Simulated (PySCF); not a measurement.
B(Me)2(OMe) (C₃H₉BO), SMILES CB(C)OC.

The structure is a stationary point at PBE0-D3(BJ)/def2-SVP. One conformer was computed; it need not be the lowest.

Two levels are set side by side: TDDFT-PBE/def2-SVPD (PySCF) and TDDFT-LC-ωPBE/def2-SVPD (PySCF). Vertical, same geometry. The lowest singlet is HOMO→LUMO 100 % with PBE and HOMO→LUMO+2 93 % with the other functional; states are paired by order. Differences are taken from unrounded values.

| quantity | TDDFT-PBE |
|---|---|
| lowest singlet excitation (eV) | 6.36 |
| lowest triplet excitation (TDA) (eV) | 5.92 |
| first bright state (f over 0.05) (eV) | 7.60 |
| its oscillator strength | 0.17 |

Problem. These are the TDDFT-PBE values. What does TDDFT-LC-ωPBE give? (An estimate is asked for; the answer gives what the named calculation found.)

Solution. 
```csv
quantity,TDDFT-LC-ωPBE,TDDFT-PBE minus TDDFT-LC-ωPBE
lowest singlet excitation (eV),7.12,-0.76
lowest triplet excitation (TDA) (eV),6.56,-0.64
first bright state (f over 0.05) (eV),8.91,-1.31
its oscillator strength,0.22,-0.04
```

Functionals without exact exchange tend to place singlet excitations lower, as here. Differences between two approximate levels are no errors against the true value.

Rough cost on one machine, each run with all the roots and properties that it gave: TDDFT-LC-ωPBE against TDDFT-PBE about 8 times.
